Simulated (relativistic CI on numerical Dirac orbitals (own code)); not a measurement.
## One change at a time: Fl CIX

Base calculation: Dirac-Coulomb-Breit CI, KLI orbitals optimised for each configuration, model QED, unscaled Slater integrals.

Configurations in the expansion (outside the closed core 1s2): 2s²2p², 2s2p³, 2p⁴, 2s²2p3s, 2s²2p3p, 2s²2p3d, 2p³3s, 2s2p²3s, 2p³3p, 2p³3d, 2s²2p4s, 2s2p²3p, 2s²2p4p, 2s²3s², 2s²2p4d, 2s²2p4f, 2s2p²3d, 2s²3s3p, 2s²3s3d, 2s²2p5s, 2s²3p², 2s²2p5p, 2s²2p5d, 2s²2p5f, 2s²2p5g, 2s²3p3d, 2s²3d², 2s2p3s², 2s2p²4s, 2s2p3s3p, 2s2p²4p, 2s2p²4d, 2s2p²4f, 2s2p3s3d, 2s2p3p², 2s2p3p3d. Levels of other configurations are missing.

Variants: (1) P86 correlation estimate; (2) Breit term removed; (3) one mean potential for all configurations. Shifts of the energy above 2s²2p² ³P0, in eV, for the lowest level and the first level of each name with at least 55 % of one term (blank where a level changes its place among those of its configuration and J or its character, or is not in the variant):

```tsv
Level	Base	Δ(1)	Δ(2)	Δ(3)
2s²2p² ³P0	0.0	0.0	0.0	0.0
2s²2p² ³P1	12433.4	0.0	+149.7	+0.3
2s²2p² ¹D2	12440.8	0.0	+181.0	+0.3
2s²2p² ³P2	25026.6	0.0	+286.3	+0.6
2s²2p² ¹S0	25151.7	0.0	+250.0	+0.6
2s2p³ ³D°3	25430.9	-0.2	+252.8	+0.7
2s2p³ ³P°0	25602.0	-0.2	+157.5	+0.7
2s2p³ ¹D°2	25633.1	-0.2	+214.6	+0.7
2p⁴ ³P2	26207.4	-0.3	+91.9	+1.7
2p⁴ ¹S0	26334.1	-0.3	+55.4	+1.7
2s²2p3s ³P°0	32224.8	+1.2	+194.1	-3.9
2s²2p3s ³P°1	32225.6	+1.2	+203.8	-3.9
2s²2p3p ³D1	32359.1	+1.3	+180.2	-3.5
2s²2p3p ³P0	32492.5	+1.3	+157.8	-2.6
2s2p²3s ³P0	32838.2	+1.1	+76.8	-3.9
2s²2p3d ³F°2	36191.1	+1.3	+216.0	-4.0
2p⁴ ³P1	38749.5	-0.3	+214.3	+1.3
2p⁴ ¹D2	38756.9	-0.3	+245.4	+1.3
2s²2p4s ³P°1	42962.6	+1.5	+217.2	-5.9
2s²2p4s ³P°0	42963.1	+1.5	+213.5	-5.9
2s²2p4p ³D1	43016.0	+1.6	+208.6	-5.4
2s²2p4p ³P0	43063.8	+1.6	+200.0	-5.6
```

At this charge energies of transitions that change n are usually good to better than 1 %, and those within a shell (Δn = 0) to a few per cent.

Ionisation energy from the two ground configurations alone: base 55252.2 eV; Breit term removed 55484 eV.

LS names give the leading component of a level, which can be under half, so a name can repeat, a term be missing and a line seem to break the LS rules.

Time and hardware: 4 timed runs behind this took 1.1 to 3.3 s of wall time each, on one thread (processor not recorded).
